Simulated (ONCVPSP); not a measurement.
**Pseudopotential generation for Ce (Z = 58): ONCV, PBE, scalar-relativistic.**

Input for ONCVPSP 4.0.1:

```
# ATOM AND REFERENCE CONFIGURATION
# atsym  z   nc   nv     iexc    psfile
  Ce 58.00   12    3        4      upf
#
#   n    l    f
    1    0    2.00
    2    0    2.00
    2    1    6.00
    3    0    2.00
    3    1    6.00
    3    2   10.00
    4    0    2.00
    4    1    6.00
    4    2   10.00
    4    3    1.00
    5    0    2.00
    5    1    6.00
    5    2    1.00
    6    0    1.50
    6    1    0.50
#
# PSEUDOPOTENTIAL AND OPTIMIZATION
# lmax
    2
#
#   l,   rc,      ep,       ncon, nbas, qcut
    0    3.85    0.00    4    7    1.30
    1    3.95    0.00    4    8    1.90
    2    3.35    0.00    3    8    3.80
#
# LOCAL POTENTIAL
# lloc, lpopt,  rc(5),   dvloc0
    4    2    2.60    3.00
#
# VANDERBILT-KLEINMAN-BYLANDER PROJECTORs
# l, nproj, debl
    0    1    2.70
    1    3    2.40
    2    2    3.20
#
# MODEL CORE CHARGE
# icmod, fcfact, rcfact
    2    0.45    1.05
#
# LOG DERIVATIVE ANALYSIS
# epsh1, epsh2, depsh
   -2.00    5.00    0.02
#
# OUTPUT GRID
# rlmax, drl
    6.00    0.01
#
# TEST CONFIGURATIONS
# ncnf
    4
# nvcnf
#   n    l    f
    3
    5    2    1.00
    6    0    2.00
    6    1    0.00
#
    3
    5    2    1.00
    6    0    1.00
    6    1    0.00
#
    3
    5    2    1.00
    6    0    0.00
    6    1    0.00
#
    3
    5    2    2.00
    6    0    0.00
    6    1    0.00
#
```

Command:

```bash
oncvpsp.x < Ce.dat > Ce.out
```

Resulting log (shortened: citation, most of the input echo, consistency checks and plot data are left out):

```
ONCVPSP  (Optimized Norm-Conservinng Vanderbilt PSeudopotential)
scalar-relativistic version 4.0.1

#   n    l    f        energy (Ha)
    1    0    2.00    -1.4799626E+03
    2    0    2.00    -2.3698053E+02
    2    1    6.00    -2.1223347E+02
    3    0    2.00    -5.1046848E+01
    3    1    6.00    -4.3177566E+01
    3    2   10.00    -3.2003199E+01
    4    0    2.00    -1.0346174E+01
    4    1    6.00    -7.7776608E+00
    4    2   10.00    -4.0815550E+00
    4    3    1.00    -2.1890697E-01
    5    0    2.00    -1.5129708E+00
    5    1    6.00    -8.7454497E-01
    5    2    1.00    -1.2936628E-01
    6    0    1.50    -1.4956443E-01
    6    1    0.50    -5.9489943E-02

Reference configufation results
  iterations    30
  all-electron total energy (Ha)   -8.86041190D+03

Begin loop to  construct optimized pseudo wave functions
and semi-local pseudopoentials for all angular momenta

Calculating optimized projector #   1

 for l=   0

    Fraction of norm inside rc  0.416820
    Optimizing pswf for qcut=   1.30 a_B^-1,  ecut=   0.85 Ha
    Residual kinetic energy error=  7.52D-03 Ha

    Energy error per electron        Cutoff
         Ha          eV             Ha
         0.01000     0.27211        0.70
         0.00100     0.02721        3.60
         0.00010     0.00272        7.24
         0.00001     0.00027        9.07

   Wellstate for l =  1  n =  9
     eigenvalue =   2.3405
     asymptotic potential =   2.8405
     half-point radius =  6.2065

   Wellstate for l =  1  n = 11
     eigenvalue =   4.7405
     asymptotic potential =   5.2405
     half-point radius =  6.2201

Calculating optimized projector #   1

 for l=   1

    Fraction of norm inside rc  0.179231
    Optimizing pswf for qcut=   1.90 a_B^-1,  ecut=   1.80 Ha
    Residual kinetic energy error=  3.92D-05 Ha

    Energy error per electron        Cutoff
         Ha          eV             Ha
         0.01000     0.27211        0.28
         0.00100     0.02721        0.94
         0.00010     0.00272        1.65
         0.00001     0.00027        7.82

Calculating optimized projector #   2

 for l=   1

    Fraction of norm inside rc  0.259212
    Optimizing pswf for qcut=   1.90 a_B^-1,  ecut=   1.80 Ha
    Residual kinetic energy error=  3.50D-01 Ha

    Energy error per electron        Cutoff
         Ha          eV             Ha
         0.01000     0.27211        6.82
         0.00100     0.02721       15.59
         0.00010     0.00272       17.88
         0.00001     0.00027       22.60

Calculating optimized projector #   3

 for l=   1

    Fraction of norm inside rc  0.188892
    Optimizing pswf for qcut=   1.90 a_B^-1,  ecut=   1.80 Ha
    Residual kinetic energy error=  1.24D+00 Ha

    Energy error per electron        Cutoff
         Ha          eV             Ha
         0.01000     0.27211        9.43
         0.00100     0.02721       13.02
         0.00010     0.00272       19.44
         0.00001     0.00027       22.61

   Wellstate for l =  2  n =  9
     eigenvalue =   3.0706
     asymptotic potential =   3.5706
     half-point radius =  5.8148

Calculating optimized projector #   1

 for l=   2

    Fraction of norm inside rc  0.706502
    Optimizing pswf for qcut=   3.80 a_B^-1,  ecut=   7.23 Ha
    Residual kinetic energy error=  5.40D-06 Ha

    Energy error per electron        Cutoff
         Ha          eV             Ha
         0.01000     0.27211        3.88
         0.00100     0.02721        5.10
         0.00010     0.00272        6.20
         0.00001     0.00027        7.45

Calculating optimized projector #   2

 for l=   2

    Fraction of norm inside rc  0.171042
    Optimizing pswf for qcut=   3.80 a_B^-1,  ecut=   7.23 Ha
    Residual kinetic energy error=  8.78D-04 Ha

    Energy error per electron        Cutoff
         Ha          eV             Ha
         0.01000     0.27211        6.05
         0.00100     0.02721        7.61
         0.00010     0.00272       27.18
         0.00001     0.00027       47.95

Construct Vanderbilt / Kleinmman-Bylander projectors

B matrix Hermiticity error, ll=   1
   1   2    3.5540E-05
   1   3    9.1611E-05
   2   3   -1.0229E-04

  Orthonormal projector coefficients  2.4416E+00  1.6747E+00  2.3119E-01

B matrix Hermiticity error, ll=   2
   1   2   -1.0337E-04

  Orthonormal projector coefficients -2.8161E+00 -9.7925E-01

Model core correction analysis
  based on d2Exc/dn_idn_j

d2excae - all-electron derivatives

   -1.816078D-02   -1.369107D-02   -7.338186D-03
   -1.368799D-02   -2.417548D-02   -1.940189D-02
   -7.331403D-03   -1.939470D-02   -2.454408D-02

d2excps - pseudofunction derivatives with no core correction

   -5.143247D-02   -2.051762D-02   -9.294682D-03
   -2.054454D-02   -2.558005D-02   -1.959547D-02
   -9.298805D-03   -1.959017D-02   -2.431842D-02

rms 2nd derivative error    1.159702E-02

amplitude prefactor, scale prefactor
   19.8993    1.0686

d2excps - pseudofunction derivatives with core correction

   -2.290591D-02   -1.502536D-02   -8.124306D-03
   -1.502184D-02   -2.490470D-02   -1.996566D-02
   -8.117978D-03   -1.995790D-02   -2.481334D-02

rms 2nd derivative error    1.781128E-03

Pseudoatom total energy   -1.296954

Diagnostic tests using Vanderbilt-Kleinman-Bylander pseudopotentials
  1 or more projectors used as specified by nproj input data

   l    rcore       rmatch      e in        delta e   norm test  slope test

   0   3.8561159   3.9731959  -0.1495644  -0.0000002   1.0000000   1.0000067

   1   3.9731959   4.0938307  -0.0594899   0.0000001   0.9999969   0.9999951
   1   3.9731959   4.0938307   2.3405101   0.0000079   1.0001318   1.0001318
   1   3.9731959   4.0938307   4.7405101   0.0000605   1.0002125   1.0002125

   2   3.3604429   3.4624732  -0.1293663  -0.0000113   0.9999916   0.9999119
   2   3.3604429   3.4624732   3.0706337   0.0002626   0.9999291   0.9999291

 Testing for bound ghosts
   n   l    E NL Schr. Eq   E Basis Diag.   E Cutoff

   1   0       -0.149565       -0.149195      8.41

   2   1       -0.059490       -0.056475     24.86

   3   2       -0.129378       -0.129095     30.52

 Testing for highly-localized positive-energy ghosts
       l    <radius>/rc     E Basis Diag.   E Cutoff

Test configuration 0

   n   l     f        eae           eps        diff
   1   0  2.0000-1479.96257505
   2   0  2.0000 -236.98052972
   2   1  6.0000 -212.23346964
   3   0  2.0000  -51.04684823
   3   1  6.0000  -43.17756551
   3   2 10.0000  -32.00319916
   4   0  2.0000  -10.34617388
   4   1  6.0000   -7.77766076
   4   2 10.0000   -4.08155499
   4   3  1.0000   -0.21890697
   5   0  2.0000   -1.51297079
   5   1  6.0000   -0.87454497
   5   2  1.0000   -0.12936628   -0.12937759   -1.13D-05
   6   0  1.5000   -0.14956443   -0.14956459   -1.60D-07
   6   1  0.5000   -0.05948994   -0.05948983    1.15D-07

    Total energies and differences
      AE_ref= -8.86041190D+03  AE_tst= -8.86041190D+03  dif=  0.00D+00
      PS_ref= -1.29695396D+00  PS_tst= -1.29695396D+00  dif= -3.33D-15
      PSP excitation error=  3.33D-15

Test configuration 1

   n   l     f        eae           eps        diff
   1   0  2.0000-1479.94110866
   2   0  2.0000 -236.95921040
   2   1  6.0000 -212.21215917
   3   0  2.0000  -51.02550606
   3   1  6.0000  -43.15622483
   3   2 10.0000  -31.98186178
   4   0  2.0000  -10.32482030
   4   1  6.0000   -7.75631720
   4   2 10.0000   -4.06023881
   4   3  1.0000   -0.19776557
   5   0  2.0000   -1.49165757
   5   1  6.0000   -0.85351103
   5   2  1.0000   -0.11241853   -0.11185548    5.63D-04
   6   0  2.0000   -0.13761889   -0.13765518   -3.63D-05

    Total energies and differences
      AE_ref= -8.86041190D+03  AE_tst= -8.86045642D+03  dif= -4.45D-02
      PS_ref= -1.29695396D+00  PS_tst= -1.34143854D+00  dif= -4.45D-02
      PSP excitation error= -3.39D-05

Test configuration 2

   n   l     f        eae           eps        diff
   1   0  2.0000-1480.16007880
   2   0  2.0000 -237.17727305
   2   1  6.0000 -212.43027002
   3   0  2.0000  -51.24341272
   3   1  6.0000  -43.37413539
   3   2 10.0000  -32.19975493
   4   0  2.0000  -10.54259113
   4   1  6.0000   -7.97405561
   4   2 10.0000   -4.27786647
   4   3  1.0000   -0.41470364
   5   0  2.0000   -1.70862914
   5   1  6.0000   -1.06993806
   5   2  1.0000   -0.31469321   -0.31422353    4.70D-04
   6   0  1.0000   -0.31201117   -0.31167066    3.41D-04

    Total energies and differences
      AE_ref= -8.86041190D+03  AE_tst= -8.86023334D+03  dif=  1.79D-01
      PS_ref= -1.29695396D+00  PS_tst= -1.11849783D+00  dif=  1.78D-01
      PSP excitation error=  1.10D-04

Test configuration 3

   n   l     f        eae           eps        diff
   1   0  2.0000-1480.41747061
   2   0  2.0000 -237.43339831
   2   1  6.0000 -212.68646148
   3   0  2.0000  -51.49912321
   3   1  6.0000  -43.62985240
   3   2 10.0000  -32.45548012
   4   0  2.0000  -10.79787533
   4   1  6.0000   -8.22927087
   4   2 10.0000   -4.53288251
   4   3  1.0000   -0.66805954
   5   0  2.0000   -1.96141576
   5   1  6.0000   -1.32058656
   5   2  1.0000   -0.54588356   -0.54800309   -2.12D-03

    Total energies and differences
      AE_ref= -8.86041190D+03  AE_tst= -8.85982612D+03  dif=  5.86D-01
      PS_ref= -1.29695396D+00  PS_tst= -7.11033027D-01  dif=  5.86D-01
      PSP excitation error= -1.38D-04

Test configuration 4

   n   l     f        eae           eps        diff
   1   0  2.0000-1480.08436800
   2   0  2.0000 -237.09808496
   2   1  6.0000 -212.35123081
   3   0  2.0000  -51.16548469
   3   1  6.0000  -43.29620299
   3   2 10.0000  -32.12147679
   4   0  2.0000  -10.46524643
   4   1  6.0000   -7.89661251
   4   2 10.0000   -4.20005853
   4   3  1.0000   -0.33882355
   5   0  2.0000   -1.63337136
   5   1  6.0000   -1.00005917
   5   2  2.0000   -0.26491577   -0.26146477    3.45D-03

    Total energies and differences
      AE_ref= -8.86041190D+03  AE_tst= -8.86022718D+03  dif=  1.85D-01
      PS_ref= -1.29695396D+00  PS_tst= -1.11093995D+00  dif=  1.86D-01
      PSP excitation error= -1.30D-03
```

The run took about 5.2 s on one core of a shared server CPU.
